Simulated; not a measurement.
A short molecular-dynamics run on `N=C(Br)CF`.

```yaml
crystal:
  periodic: [false, false, false]
  atoms:
    - {symbol: N, position_ang: [-1.218557, -0.219158, 0.952043]}
    - {symbol: C, position_ang: [-0.112044, 0.102364, 0.480878]}
    - {symbol: Br, position_ang: [1.296605, 0.955242, 1.480584]}
    - {symbol: C, position_ang: [0.264635, -0.209761, -0.938590]}
    - {symbol: F, position_ang: [0.895183, 0.844383, -1.541852]}
    - {symbol: H, position_ang: [-1.324971, -0.011183, 1.941557]}
    - {symbol: H, position_ang: [0.941084, -1.071003, -0.945121]}
    - {symbol: H, position_ang: [-0.649835, -0.447984, -1.485399]}
basis:
  gaussian: {orbitals: "6-31G*"}
hamiltonian: {xc: {name: BLYP}, dispersion: d3bjatm}
md: {timestep: 1 fs, n_steps: 30, ensemble: nvt_langevin, temperature: 500, initial_velocities: maxwell_boltzmann, friction: 0.01, seed: 368}
```

```sh
$ dft run in.yaml --threads 4 --pin off --events-out ev --progress --plain --max-ram 10444MiB
```

```csv
step,time (fs),potential energy (eV),kinetic (eV),T (K),conserved (eV)
0,0.0,-76366.5089,0.4524,438,–
1,1.0,-76366.5032,0.4716,456,–
2,2.0,-76366.4502,0.4008,388,–
3,3.0,-76366.4019,0.3709,359,–
4,4.0,-76366.3821,0.3775,365,–
5,5.0,-76366.3765,0.3447,333,–
6,6.0,-76366.3593,0.4077,394,–
7,7.0,-76366.3216,0.4273,413,–
8,8.0,-76366.3272,0.4316,417,–
9,9.0,-76366.3731,0.5260,509,–
10,10.0,-76366.3901,0.5302,513,–
11,11.0,-76366.3879,0.5275,510,–
12,12.0,-76366.3987,0.5241,507,–
13,13.0,-76366.4157,0.5719,553,–
14,14.0,-76366.4297,0.5361,518,–
15,15.0,-76366.4254,0.5409,523,–
16,16.0,-76366.3806,0.4350,421,–
17,17.0,-76366.3429,0.3831,371,–
18,18.0,-76366.3592,0.3601,348,–
19,19.0,-76366.3911,0.4129,399,–
20,20.0,-76366.3791,0.4080,395,–
21,21.0,-76366.3467,0.3603,348,–
22,22.0,-76366.3359,0.3857,373,–
23,23.0,-76366.3548,0.3956,383,–
24,24.0,-76366.3957,0.4072,394,–
25,25.0,-76366.4299,0.4522,437,–
26,26.0,-76366.4187,0.4247,411,–
27,27.0,-76366.3646,0.3602,348,–
28,28.0,-76366.3463,0.3610,349,–
29,29.0,-76366.3932,0.3863,374,–
30,30.0,-76366.4212,0.4750,459,–
```

Velocities are drawn at the set temperature; a run this short doesn't reach equilibrium.

Frames (Å, forces in eV/Å):

```xyz
8
time=0.0 fs
N    -1.219   -0.219    0.952   -1.396   -0.533    0.083
C    -0.112    0.102    0.481    0.421   -0.008   -0.498
Br    1.297    0.955    1.481    0.878    0.527    0.550
C     0.265   -0.210   -0.939   -0.136   -0.373   -0.084
F     0.895    0.844   -1.542    0.504    0.813   -0.464
H    -1.325   -0.011    1.942   -0.121    0.095    0.548
H     0.941   -1.071   -0.945    0.168   -0.358    0.007
H    -0.650   -0.448   -1.485   -0.319   -0.163   -0.142
8
time=1.0 fs
N    -1.223   -0.223    0.947   -1.550   -0.392    1.025
C    -0.115    0.101    0.480    0.535   -0.034   -0.400
Br    1.296    0.954    1.481    0.847    0.517    0.568
C     0.272   -0.202   -0.944   -0.165   -0.914   -0.043
F     0.900    0.850   -1.536    0.476    1.129   -0.604
H    -1.355   -0.028    1.966    0.129   -0.061   -0.589
H     0.981   -1.054   -0.973   -0.251   -0.152    0.156
H    -0.657   -0.452   -1.480   -0.021   -0.093   -0.113
8
time=2.0 fs
N    -1.228   -0.227    0.943   -1.615   -0.326    1.605
C    -0.118    0.099    0.480    0.535   -0.072   -0.297
Br    1.295    0.952    1.482    0.825    0.508    0.589
C     0.279   -0.194   -0.949   -0.223   -1.445   -0.045
F     0.906    0.855   -1.531    0.457    1.435   -0.725
H    -1.386   -0.047    1.986    0.371   -0.121   -1.390
H     1.018   -1.038   -1.000   -0.650    0.027    0.300
H    -0.663   -0.455   -1.480    0.299   -0.006   -0.038
8
time=3.0 fs
N    -1.234   -0.231    0.941   -1.375   -0.301    1.521
C    -0.118    0.097    0.479    0.287   -0.176   -0.126
Br    1.295    0.951    1.482    0.806    0.498    0.607
C     0.285   -0.188   -0.955   -0.316   -1.811   -0.032
F     0.911    0.861   -1.525    0.431    1.694   -0.831
H    -1.414   -0.068    1.990    0.525   -0.071   -1.586
H     1.047   -1.022   -1.026   -0.916    0.079    0.431
H    -0.669   -0.458   -1.480    0.558    0.088    0.017
8
time=4.0 fs
N    -1.241   -0.236    0.939   -0.866   -0.284    0.871
C    -0.117    0.094    0.477   -0.129   -0.333    0.098
Br    1.294    0.949    1.482    0.780    0.486    0.620
C     0.291   -0.183   -0.960   -0.339   -1.966    0.018
F     0.916    0.869   -1.520    0.362    1.847   -0.896
H    -1.438   -0.089    1.975    0.567    0.046   -1.248
H     1.070   -1.004   -1.051   -1.060    0.039    0.545
H    -0.670   -0.464   -1.477    0.685    0.165   -0.008
8
time=5.0 fs
N    -1.247   -0.240    0.938   -0.195   -0.299   -0.263
C    -0.116    0.093    0.476   -0.595   -0.515    0.300
Br    1.294    0.948    1.483    0.757    0.477    0.634
C     0.297   -0.181   -0.964   -0.409   -1.929    0.065
F     0.921    0.878   -1.515    0.261    1.856   -0.913
H    -1.457   -0.110    1.947    0.473    0.212   -0.401
H     1.085   -0.990   -1.069   -1.062   -0.056    0.617
H    -0.668   -0.473   -1.474    0.772    0.253   -0.039
8
time=6.0 fs
N    -1.254   -0.245    0.937    0.590   -0.358   -1.893
C    -0.114    0.091    0.475   -1.021   -0.680    0.436
Br    1.293    0.946    1.484    0.730    0.467    0.649
C     0.304   -0.180   -0.968   -0.606   -1.655    0.160
F     0.927    0.889   -1.511    0.145    1.723   -0.885
H    -1.470   -0.130    1.911    0.208    0.418    1.004
H     1.085   -0.978   -1.078   -0.825   -0.263    0.625
H    -0.662   -0.484   -1.470    0.780    0.348   -0.097
8
time=7.0 fs
N    -1.260   -0.250    0.934    1.298   -0.401   -3.400
C    -0.114    0.089    0.474   -1.333   -0.791    0.544
Br    1.293    0.944    1.485    0.687    0.447    0.655
C     0.310   -0.181   -0.970   -0.751   -1.104    0.335
F     0.934    0.901   -1.507    0.011    1.441   -0.800
H    -1.482   -0.150    1.880   -0.089    0.581    2.348
H     1.074   -0.969   -1.081   -0.400   -0.557    0.578
H    -0.649   -0.491   -1.464    0.576    0.382   -0.259
8
time=8.0 fs
N    -1.266   -0.256    0.927    1.537   -0.337   -3.526
C    -0.115    0.087    0.473   -1.472   -0.832    0.586
Br    1.292    0.943    1.487    0.642    0.425    0.657
C     0.316   -0.181   -0.973   -0.785   -0.427    0.613
F     0.941    0.914   -1.503   -0.109    1.085   -0.692
H    -1.498   -0.165    1.871   -0.093    0.585    2.379
H     1.058   -0.967   -1.077    0.099   -0.851    0.494
H    -0.628   -0.494   -1.457    0.180    0.352   -0.512
8
time=9.0 fs
N    -1.270   -0.261    0.918    1.205   -0.205   -2.188
C    -0.117    0.085    0.473   -1.385   -0.812    0.502
Br    1.292    0.941    1.488    0.595    0.402    0.659
C     0.323   -0.180   -0.976   -0.781    0.282    0.930
F     0.948    0.927   -1.499   -0.200    0.698   -0.577
H    -1.516   -0.175    1.887    0.243    0.460    1.047
H     1.040   -0.969   -1.069    0.608   -1.119    0.398
H    -0.605   -0.492   -1.456   -0.284    0.292   -0.773
8
time=10.0 fs
N    -1.274   -0.268    0.906    0.663   -0.080   -0.530
C    -0.121    0.083    0.474   -1.179   -0.753    0.299
Br    1.292    0.940    1.490    0.536    0.375    0.654
C     0.328   -0.180   -0.978   -0.545    0.780    1.188
F     0.955    0.940   -1.495   -0.272    0.290   -0.444
H    -1.533   -0.179    1.913    0.636    0.309   -0.511
H     1.025   -0.980   -1.054    0.879   -1.136    0.316
H    -0.582   -0.488   -1.464   -0.718    0.215   -0.973
8
time=11.0 fs
N    -1.278   -0.275    0.895    0.149   -0.019    0.677
C    -0.126    0.081    0.477   -0.870   -0.645   -0.015
Br    1.291    0.938    1.492    0.469    0.341    0.645
C     0.331   -0.180   -0.980   -0.200    0.793    1.263
F     0.962    0.953   -1.492   -0.335   -0.136   -0.291
H    -1.547   -0.181    1.933    0.879    0.188   -1.533
H     1.020   -1.003   -1.034    0.746   -0.719    0.240
H    -0.566   -0.482   -1.484   -0.837    0.198   -0.985
8
time=12.0 fs
N    -1.281   -0.282    0.884   -0.308   -0.055    1.335
C    -0.133    0.076    0.479   -0.425   -0.475   -0.401
Br    1.291    0.937    1.494    0.393    0.300    0.633
C     0.334   -0.180   -0.981    0.024    0.441    1.084
F     0.969    0.966   -1.489   -0.408   -0.556   -0.112
H    -1.554   -0.185    1.937    0.938    0.121   -1.937
H     1.023   -1.033   -1.014    0.363   -0.041    0.160
H    -0.559   -0.477   -1.511   -0.576    0.266   -0.762
8
time=13.0 fs
N    -1.284   -0.288    0.875   -0.634   -0.128    1.523
C    -0.140    0.071    0.482    0.038   -0.296   -0.802
Br    1.291    0.937    1.495    0.313    0.257    0.619
C     0.337   -0.178   -0.980    0.131   -0.020    0.757
F     0.976    0.979   -1.486   -0.473   -0.923    0.065
H    -1.552   -0.189    1.925    0.842    0.086   -1.844
H     1.028   -1.063   -0.994   -0.037    0.650    0.081
H    -0.552   -0.472   -1.547   -0.179    0.373   -0.400
8
time=14.0 fs
N    -1.288   -0.294    0.868   -0.700   -0.200    1.177
C    -0.148    0.068    0.484    0.415   -0.168   -1.202
Br    1.290    0.936    1.498    0.232    0.218    0.608
C     0.341   -0.176   -0.980    0.074   -0.309    0.442
F     0.985    0.991   -1.481   -0.512   -1.218    0.216
H    -1.542   -0.190    1.898    0.582    0.090   -1.224
H     1.031   -1.088   -0.977   -0.274    1.128    0.000
H    -0.544   -0.465   -1.584    0.183    0.459   -0.018
8
time=15.0 fs
N    -1.292   -0.299    0.863   -0.496   -0.291    0.241
C    -0.155    0.064    0.487    0.684   -0.078   -1.582
Br    1.290    0.935    1.500    0.151    0.178    0.597
C     0.345   -0.174   -0.978   -0.086   -0.340    0.164
F     0.993    1.002   -1.476   -0.524   -1.440    0.345
H    -1.523   -0.189    1.861    0.152    0.150   -0.014
H     1.026   -1.101   -0.962   -0.312    1.330   -0.075
H    -0.534   -0.452   -1.620    0.432    0.491    0.324
8
time=16.0 fs
N    -1.297   -0.305    0.858   -0.248   -0.413   -0.923
C    -0.161    0.060    0.488    0.921    0.010   -1.909
Br    1.290    0.934    1.503    0.065    0.134    0.576
C     0.348   -0.172   -0.977   -0.260   -0.196   -0.063
F     1.001    1.011   -1.470   -0.507   -1.577    0.442
H    -1.502   -0.185    1.827   -0.297    0.252    1.414
H     1.018   -1.105   -0.950   -0.211    1.319   -0.132
H    -0.519   -0.436   -1.654    0.537    0.472    0.593
8
time=17.0 fs
N    -1.302   -0.312    0.854   -0.123   -0.477   -1.535
C    -0.167    0.057    0.488    1.085    0.081   -2.126
Br    1.290    0.934    1.505   -0.021    0.089    0.546
C     0.351   -0.171   -0.976   -0.431    0.124   -0.179
F     1.007    1.019   -1.462   -0.468   -1.634    0.497
H    -1.486   -0.179    1.809   -0.550    0.312    2.221
H     1.008   -1.097   -0.941    0.017    1.094   -0.164
H    -0.499   -0.419   -1.682    0.491    0.412    0.741
8
time=18.0 fs
N    -1.306   -0.318    0.849   -0.182   -0.373   -1.048
C    -0.172    0.054    0.487    1.137    0.119   -2.223
Br    1.289    0.934    1.508   -0.094    0.051    0.513
C     0.353   -0.169   -0.976   -0.587    0.617   -0.189
F     1.013    1.025   -1.453   -0.421   -1.630    0.518
H    -1.477   -0.168    1.812   -0.527    0.227    1.842
H     0.997   -1.079   -0.937    0.369    0.663   -0.167
H    -0.476   -0.402   -1.703    0.305    0.326    0.754
8
time=19.0 fs
N    -1.311   -0.324    0.842   -0.363   -0.108    0.281
C    -0.175    0.051    0.483    1.119    0.144   -2.197
Br    1.288    0.934    1.510   -0.157    0.016    0.473
C     0.356   -0.167   -0.976   -0.641    1.200   -0.097
F     1.019    1.031   -1.444   -0.386   -1.591    0.515
H    -1.470   -0.154    1.835   -0.326   -0.010    0.547
H     0.991   -1.057   -0.934    0.748    0.136   -0.152
H    -0.450   -0.386   -1.717    0.006    0.212    0.630
8
time=20.0 fs
N    -1.315   -0.331    0.837   -0.434    0.213    1.565
C    -0.178    0.048    0.478    0.980    0.159   -2.032
Br    1.287    0.933    1.511   -0.214   -0.021    0.425
C     0.356   -0.164   -0.977   -0.540    1.629   -0.024
F     1.026    1.036   -1.434   -0.379   -1.531    0.504
H    -1.465   -0.138    1.865   -0.130   -0.281   -0.782
H     0.993   -1.036   -0.932    0.992   -0.267   -0.140
H    -0.426   -0.370   -1.729   -0.273    0.098    0.484
8
time=21.0 fs
N    -1.319   -0.336    0.832   -0.346    0.479    2.282
C    -0.180    0.045    0.470    0.759    0.177   -1.775
Br    1.285    0.933    1.513   -0.266   -0.056    0.377
C     0.355   -0.159   -0.976   -0.230    1.720   -0.008
F     1.033    1.041   -1.424   -0.393   -1.448    0.492
H    -1.461   -0.123    1.887   -0.027   -0.483   -1.586
H     1.003   -1.020   -0.929    0.981   -0.384   -0.146
H    -0.407   -0.355   -1.740   -0.478   -0.005    0.366
8
time=22.0 fs
N    -1.323   -0.342    0.829   -0.133    0.683    2.464
C    -0.181    0.042    0.462    0.489    0.186   -1.452
Br    1.284    0.932    1.515   -0.317   -0.089    0.328
C     0.354   -0.153   -0.975    0.208    1.601   -0.022
F     1.039    1.045   -1.414   -0.408   -1.330    0.471
H    -1.456   -0.111    1.893   -0.006   -0.607   -1.872
H     1.020   -1.005   -0.926    0.798   -0.331   -0.169
H    -0.393   -0.338   -1.748   -0.630   -0.112    0.253
8
time=23.0 fs
N    -1.326   -0.347    0.827    0.208    0.835    2.234
C    -0.183    0.038    0.451    0.131    0.166   -1.029
Br    1.283    0.932    1.517   -0.366   -0.119    0.281
C     0.353   -0.146   -0.973    0.646    1.377   -0.097
F     1.046    1.048   -1.404   -0.409   -1.155    0.433
H    -1.452   -0.102    1.887   -0.024   -0.652   -1.796
H     1.041   -0.989   -0.924    0.532   -0.234   -0.194
H    -0.383   -0.321   -1.754   -0.719   -0.218    0.168
8
time=24.0 fs
N    -1.330   -0.352    0.827    0.636    0.882    1.575
C    -0.183    0.035    0.439   -0.276    0.135   -0.523
Br    1.281    0.931    1.519   -0.407   -0.146    0.241
C     0.354   -0.139   -0.972    1.068    1.063   -0.204
F     1.052    1.050   -1.394   -0.400   -0.949    0.378
H    -1.450   -0.101    1.868   -0.070   -0.582   -1.340
H     1.066   -0.974   -0.924    0.210   -0.094   -0.214
H    -0.377   -0.304   -1.756   -0.761   -0.308    0.087
8
time=25.0 fs
N    -1.333   -0.355    0.827    1.141    0.793    0.434
C    -0.184    0.031    0.427   -0.718    0.105    0.042
Br    1.280    0.930    1.521   -0.437   -0.170    0.215
C     0.356   -0.130   -0.970    1.333    0.695   -0.450
F     1.059    1.051   -1.383   -0.381   -0.742    0.315
H    -1.451   -0.110    1.838   -0.158   -0.378   -0.432
H     1.089   -0.962   -0.925   -0.122    0.059   -0.239
H    -0.378   -0.289   -1.756   -0.658   -0.361    0.116
8
time=26.0 fs
N    -1.336   -0.358    0.828    1.711    0.596   -1.116
C    -0.183    0.027    0.416   -1.189    0.072    0.616
Br    1.279    0.930    1.523   -0.460   -0.194    0.197
C     0.358   -0.123   -0.969    1.359    0.391   -0.800
F     1.066    1.052   -1.373   -0.366   -0.555    0.241
H    -1.452   -0.124    1.806   -0.288   -0.065    0.867
H     1.108   -0.950   -0.923   -0.373    0.129   -0.280
H    -0.387   -0.274   -1.757   -0.395   -0.375    0.277
8
time=27.0 fs
N    -1.339   -0.361    0.828    2.160    0.358   -2.635
C    -0.184    0.023    0.406   -1.521    0.067    1.092
Br    1.277    0.929    1.525   -0.477   -0.214    0.187
C     0.361   -0.116   -0.969    1.207    0.219   -1.117
F     1.075    1.052   -1.362   -0.365   -0.396    0.156
H    -1.454   -0.140    1.780   -0.426    0.246    2.183
H     1.121   -0.936   -0.921   -0.485    0.074   -0.318
H    -0.399   -0.264   -1.758   -0.092   -0.354    0.452
8
time=28.0 fs
N    -1.339   -0.362    0.826    2.217    0.270   -3.050
C    -0.186    0.020    0.397   -1.562    0.133    1.439
Br    1.276    0.928    1.527   -0.484   -0.228    0.186
C     0.366   -0.109   -0.969    0.878    0.137   -1.359
F     1.083    1.052   -1.351   -0.365   -0.232    0.060
H    -1.455   -0.153    1.775   -0.429    0.317    2.468
H     1.129   -0.919   -0.922   -0.463   -0.098   -0.329
H    -0.413   -0.259   -1.756    0.208   -0.301    0.587
8
time=29.0 fs
N    -1.337   -0.362    0.822    1.795    0.369   -1.959
C    -0.191    0.017    0.390   -1.275    0.280    1.621
Br    1.275    0.927    1.529   -0.475   -0.234    0.193
C     0.372   -0.102   -0.972    0.476    0.075   -1.424
F     1.091    1.052   -1.342   -0.363   -0.049   -0.054
H    -1.459   -0.163    1.795   -0.236    0.101    1.327
H     1.135   -0.902   -0.927   -0.369   -0.320   -0.316
H    -0.426   -0.260   -1.749    0.448   -0.222    0.612
8
time=30.0 fs
N    -1.332   -0.361    0.817    1.028    0.399   -0.370
C    -0.196    0.012    0.384   -0.675    0.510    1.613
Br    1.274    0.927    1.532   -0.452   -0.232    0.216
C     0.378   -0.095   -0.975    0.157   -0.064   -1.294
F     1.099    1.051   -1.332   -0.354    0.146   -0.174
H    -1.467   -0.174    1.826    0.021   -0.144   -0.205
H     1.140   -0.890   -0.934   -0.304   -0.481   -0.286
H    -0.437   -0.263   -1.735    0.578   -0.134    0.502
```

Run time 21 s (4 threads of an AMD EPYC 7R13 on a shared host); peak host memory 0.22 GiB.
